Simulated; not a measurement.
Reactions of `O[SiH](O)CF`.

Gas-phase electronic energies from the program, PBE0-D4/def2-TZVP geometries. CCSD(T)/CBS adds triple-zeta CCSD(T) − MP2 to the extrapolated MP2 energy (def2 sets, frozen cores). This one scheme is used for every species. Triplets are unrestricted, without spin–orbit coupling. Elements past krypton have def2 core potentials. For I, Se outer-core shells are correlated without core-valence functions, which leaves a few kJ/mol of doubt a bond. Scalar relativity is left out up to krypton. Each species was taken in one conformer, which may not be the lowest.

```
                                                       reaction  MP2/CBS(def2) (kJ/mol)  CCSD(T)/CBS(def2) (kJ/mol)
                      `O[SiH](O)CF` + NH₃ → `NC[SiH](O)O` + H–F                     -35                         -27
                      `O[SiH](O)CF` + H₂S → `O[SiH](O)S` + `CF`                     -88                         -82
`O[SiH](O)CF` + `N[SiH](Cl)Cl` → `O[SiH](O)N[SiH](Cl)Cl` + `CF`                    -104                        -100
                     `O[SiH](O)CF` + HCl → `O[SiH](Cl)CF` + H₂O                      -5                          -1
                               `O[SiH](O)CF` → `OC(O)(F)[SiH3]`                     305                         291
                   `O[SiH](O)CF` + CH₃OH → `CO[SiH](O)O` + `CF`                    -142                        -138
                       `O[SiH](O)CF` + HI → `O[SiH](I)CF` + H₂O                       2                          12
               `O[SiH](O)CF` → `[CH2]` (triplet) + `O[SiH](O)F`                     201                         198
            `O[SiH](O)CF` + `[AlH3]` → `O[SiH]([AlH2])CF` + H₂O                     132                         125
 `O[SiH](O)CF` + `O[SiH2][SeH]` → `FCO[SiH2][SeH]` + `O[SiH2]O`                      33                          31
```

Largest T1 diagnostic: 0.013, for `OC(O)(F)[SiH3]`.

Wall-clock times of runs on species here (2 to 12 atoms): PBE0-D4/def2-TZVP vibrational analysis (16 runs), 0.8 s to 2.6 min each on 2 to 4 threads; PBE0-D4/def2-TZVP relaxation (24 runs), 0.6 s to 1.8 min each on 2 to 4 threads, plus one NVIDIA H100 GPU for one of the runs. They ran on various AMD EPYC, Arm Neoverse and Intel Xeon processors (where recorded). Some hosts and some GPUs were shared, so the times are rough. The program was a development build.
